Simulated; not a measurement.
Values are calculated unless marked as measured or tabulated.
The californium ion Cf52+, 46 electrons, occupied as [Kr] 4d10.

Level of theory: Dirac Kohn-Sham, PBE, spin-unpolarised, spherical densities, finite nucleus; Fermi nuclear charge, rms radius 5.84 fm (estimated from 0.836 A^(1/3) + 0.57 fm) (a radial shooting solver on a logarithmic mesh with Libxc functionals).

Energy parts (eV):
| part | energy |
|---|---|
| total | -848520.51 |
| kinetic | 1090054.21 |
| electron-nucleus | -2105437.89 |
| Hartree | 178577.76 |
| exchange-correlation | -11714.60 |

Orbitals (lengths in bohr, moments of r in powers of bohr; <r^-3> diverges for s and p1/2; r(max) is where P^2 peaks; r(90%) holds 90 % of the orbital's charge):
[
 {"orbital": "1s1/2", "occ.": "2", "eigenvalue (eV)": "-137704.6", "r(90%)": "0.0231", "<r^-3>": "-", "r(max)": "0.007213", "<r^4>": "1.392e-07", "small-component weight": "1.48e-01"},
 {"orbital": "2s1/2", "occ.": "2", "eigenvalue (eV)": "-28455.28", "r(90%)": "0.0814", "<r^-3>": "-", "r(max)": "0.04398", "<r^4>": "0.00001824", "small-component weight": "3.53e-02"},
 {"orbital": "2p1/2", "occ.": "2", "eigenvalue (eV)": "-27621.57", "r(90%)": "0.0700", "<r^-3>": "-", "r(max)": "0.03075", "<r^4>": "0.00001018", "small-component weight": "3.55e-02"},
 {"orbital": "2p3/2", "occ.": "4", "eigenvalue (eV)": "-22355.94", "r(90%)": "0.0847", "<r^-3>": "44570", "r(max)": "0.04050", "<r^4>": "0.00002155", "small-component weight": "2.92e-02"},
 {"orbital": "3s1/2", "occ.": "2", "eigenvalue (eV)": "-9217.420", "r(90%)": "0.196", "<r^-3>": "-", "r(max)": "0.1243", "<r^4>": "0.0006262", "small-component weight": "1.24e-02"},
 {"orbital": "3p1/2", "occ.": "2", "eigenvalue (eV)": "-8835.768", "r(90%)": "0.188", "<r^-3>": "-", "r(max)": "0.1145", "<r^4>": "0.0005219", "small-component weight": "1.24e-02"},
 {"orbital": "3p3/2", "occ.": "4", "eigenvalue (eV)": "-7581.362", "r(90%)": "0.214", "<r^-3>": "11620", "r(max)": "0.1333", "<r^4>": "0.0008825", "small-component weight": "1.06e-02"},
 {"orbital": "3d3/2", "occ.": "4", "eigenvalue (eV)": "-6987.141", "r(90%)": "0.191", "<r^-3>": "2072", "r(max)": "0.1020", "<r^4>": "0.0005446", "small-component weight": "1.04e-02"},
 {"orbital": "3d5/2", "occ.": "6", "eigenvalue (eV)": "-6741.777", "r(90%)": "0.198", "<r^-3>": "1536", "r(max)": "0.1069", "<r^4>": "0.0006292", "small-component weight": "9.96e-03"},
 {"orbital": "4s1/2", "occ.": "2", "eigenvalue (eV)": "-4066.032", "r(90%)": "0.388", "<r^-3>": "-", "r(max)": "0.2672", "<r^4>": "0.009836", "small-component weight": "5.26e-03"},
 {"orbital": "4p1/2", "occ.": "2", "eigenvalue (eV)": "-3892.277", "r(90%)": "0.385", "<r^-3>": "-", "r(max)": "0.2615", "<r^4>": "0.009500", "small-component weight": "5.18e-03"},
 {"orbital": "4p3/2", "occ.": "4", "eigenvalue (eV)": "-3494.542", "r(90%)": "0.426", "<r^-3>": "3829", "r(max)": "0.2927", "<r^4>": "0.01423", "small-component weight": "4.56e-03"},
 {"orbital": "4d3/2", "occ.": "4", "eigenvalue (eV)": "-3226.940", "r(90%)": "0.417", "<r^-3>": "680.0", "r(max)": "0.2763", "<r^4>": "0.01283", "small-component weight": "4.37e-03"},
 {"orbital": "4d5/2", "occ.": "6", "eigenvalue (eV)": "-3149.572", "r(90%)": "0.428", "<r^-3>": "494.4", "r(max)": "0.2844", "<r^4>": "0.01420", "small-component weight": "4.23e-03"},
 {"orbital": "5s1/2", "occ.": "0", "eigenvalue (eV)": "-2260.655", "r(90%)": "0.663", "<r^-3>": "-", "r(max)": "0.4887", "<r^4>": "0.08725", "small-component weight": "2.68e-03"},
 {"orbital": "5p1/2", "occ.": "0", "eigenvalue (eV)": "-2177.324", "r(90%)": "0.668", "<r^-3>": "-", "r(max)": "0.4894", "<r^4>": "0.08929", "small-component weight": "2.63e-03"},
 {"orbital": "5p3/2", "occ.": "0", "eigenvalue (eV)": "-2013.095", "r(90%)": "0.721", "<r^-3>": "1626", "r(max)": "0.5336", "<r^4>": "0.1216", "small-component weight": "2.40e-03"}
]

The highest occupied level is 4d5/2 at -3149.6 eV. Summed over all electrons, <r^2> = 2.079 bohr^2, which gives a Langevin (diamagnetic) susceptibility term of -1.65 x 10^-6 cm^3/mol.

The calculation behind this needed 0.12 s of wall time on one thread (processor not recorded).
